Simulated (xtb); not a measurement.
Intended: F3Se (SMILES F[Se+](F)F), charge +1, singlet, geometry from GFN2-xTB, GFN2-xTB with ALPB(water) (xtb).

Here is a job for xtb.
```
$ xtb mol.xyz --gfn 2 --alpb water --json

# file mol.xyz
4

Se    -0.05851377     0.13707674     0.36084699
F     -1.11551873    -0.92793009    -0.36031193
F      0.03509549     1.14471031    -0.96107626
F      1.30147527    -0.73462567    -0.04181155

# file .CHRG
2
```

What the program printed (banner, timings and long lists left out):

```
   ID    Z sym.   atoms
    1   34 Se     1
    2    9 F      2-4

           -------------------------------------------------
          |                Calculation Setup                |
           -------------------------------------------------

           -------------------------------------------------
          |                 G F N 2 - x T B                 |
           -------------------------------------------------

      * Solvation model:               ALPB
        Solvent                        water
        Parameter file                 internal GFN2-xTB/ALPB
        Dielectric constant                8.0200E+01
        Reference state                gsolv [1 M gas/solution]
        Free energy shift                  1.0808E-03 Eh       6.7819E-01 kcal/mol
        Temperature                        2.9815E+02 K
        Density                            1.0000E+00 kg/L
        Solvent mass                       1.8000E+01 g/mol
        Interaction kernel             P16
        Born radius scaling (c1)           1.4744E+00
        Born radii integrator          GBOBC
        Born offset                        0.0000E+00 a0       0.0000E+00 AA
        H-bond correction              true
        Ion screening                  false
        Surface tension                    1.0000E-05 Eh       1.5569E+01 dyn/cm
        Grid points                               230 per atom

          ...................................................
          :                      SETUP                      :
          :.................................................:
          :  # basis functions                  22          :
          :  # atomic orbitals                  21          :
          :  # shells                            9          :
          :  # electrons                        25          :
          :  max. iterations                   250          :
          :  Hamiltonian                  GFN2-xTB          :
          :  restarted?                      false          :
          :  GBSA solvation                   true          :
          :  PC potential                    false          :
          :  electronic temp.          300.0000000     K    :
          :  accuracy                    1.0000000          :
          :  -> integral cutoff          0.2500000E+02      :
          :  -> integral neglect         0.1000000E-07      :
          :  -> SCF convergence          0.1000000E-05 Eh   :
[...]
         :: total energy             -16.291954955129 Eh    ::
[...]
        19                          0.0811863               2.2092
        20                          0.8325824              22.6557
        21                          0.8325824              22.6557
      -------------------------------------------------------------
                  HL-Gap            0.2456022 Eh            6.6832 eV
             Fermi-level           -0.6315136 Eh          -17.1844 eV

     #   Z          covCN         q      C6AA      α(0)
     1  34 Se       2.352     1.991   179.443    23.341
     2   9 F        0.784     0.003     9.337     3.609
     3   9 F        0.784     0.003     9.337     3.609
     4   9 F        0.784     0.003     9.337     3.609

 Mol. C6AA /au·bohr⁶  :        492.918307
 Mol. C8AA /au·bohr⁸  :      22211.484060
 Mol. α(0) /au        :         34.169966

Wiberg/Mayer (AO) data.
largest (>0.10) Wiberg bond orders for each atom

 ---------------------------------------------------------------------------
     #   Z sym  total        # sym  WBO       # sym  WBO       # sym  WBO
 ---------------------------------------------------------------------------
     1  34 Se   3.499 --     2 F    1.166     4 F    1.166     3 F    1.166
     2   9 F    1.438 --     1 Se   1.166     4 F    0.136     3 F    0.136
     3   9 F    1.438 --     1 Se   1.166     2 F    0.136     4 F    0.136
     4   9 F    1.438 --     1 Se   1.166     2 F    0.136     3 F    0.136
 ---------------------------------------------------------------------------

Topologies differ in total number of bonds
Writing topology from bond orders to xtbtopo.mol

molecular dipole:
                 x           y           z       tot (Debye)
 q only:       -0.219       0.513       1.350
   full:       -0.207       0.485       1.278       3.514
molecular quadrupole (traceless):
                xx          xy          yy          xz          yz          zz
 q only:       -0.494      -0.084      -0.334      -0.220       0.516       0.828
  q+dip:       -0.649      -0.110      -0.439      -0.289       0.678       1.088
   full:       -0.617      -0.105      -0.417      -0.275       0.644       1.035

           -------------------------------------------------
          | TOTAL ENERGY              -16.291954955129 Eh   |
          | GRADIENT NORM               0.052091956496 Eh/α |
          | HOMO-LUMO GAP               6.683176201714 eV   |
           -------------------------------------------------

normal termination of xtb
```

**Question.** What went wrong, and how is it mended?

**Answer.** A .CHRG file left from another job sets the charge, as no --chrg was typed. The run ends without an error, but with the wrong result: -16.29195 Eh against -16.93515 Eh for the correct input (403.6 kcal/mol). Signs: gap 6.68 eV in place of 6.43 eV; gradient norm 0.052 Eh/bohr in place of 0.008 Eh/bohr. Mend: delete the file and type --chrg 1; deleting it alone would run the neutral radical.
```diff
-$ xtb mol.xyz --gfn 2 --alpb water --json
+$ xtb mol.xyz --gfn 2 --chrg 1 --uhf 0 --alpb water --json
-# file .CHRG
-2
-
```
